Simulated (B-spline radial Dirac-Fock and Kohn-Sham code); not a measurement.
## Width and fluorescence yield of the M4 (3d3/2) hole, Ta to Th

The computed values come from a B-spline atomic structure program: independent-particle radiative and Coulomb Auger rates from relativistic LDA hole-state orbitals, with Dirac-Fock energies. Free neutral atoms. Recommended widths: Campbell and Papp (2001); yields: xraylib tables.

```tsv
Z	element	Γ (eV)	recommended Γ	ω	Coster-Kronig yield
73	Ta	2.10	1.61	0.0159	0.190
74	W	1.84	1.70	0.0204	0.026
75	Re	1.94	1.79	0.0215	0.031
76	Os	2.05	1.89	0.0227	0.036
78	Pt	2.27	2.08	0.0249	0.048
79	Au	2.39	2.18	0.0261	0.052
80	Hg	2.49	2.28	0.0275	0.055
81	Tl	2.58	2.38	0.0290	0.051
82	Pb	2.68	2.48	0.0305	0.053
83	Bi	2.78	2.58	0.0319	0.055
84	Po	2.89	2.68	0.0335	0.056
85	At	2.99	2.78	0.0351	0.057
86	Rn	3.09	2.88	0.0368	0.059
87	Fr	3.19	2.98	0.0385	0.060
88	Ra	?	?	?	?
89	Ac	3.40	3.18	0.0420	0.062
90	Th	3.50	3.28	0.0438	0.063
```

**Question.** What does the model give for Ra?

**Answer.** Γ = 3.29 eV, ω = 0.0402, Coster-Kronig yield 0.061; the recommended width is 3.08 eV.
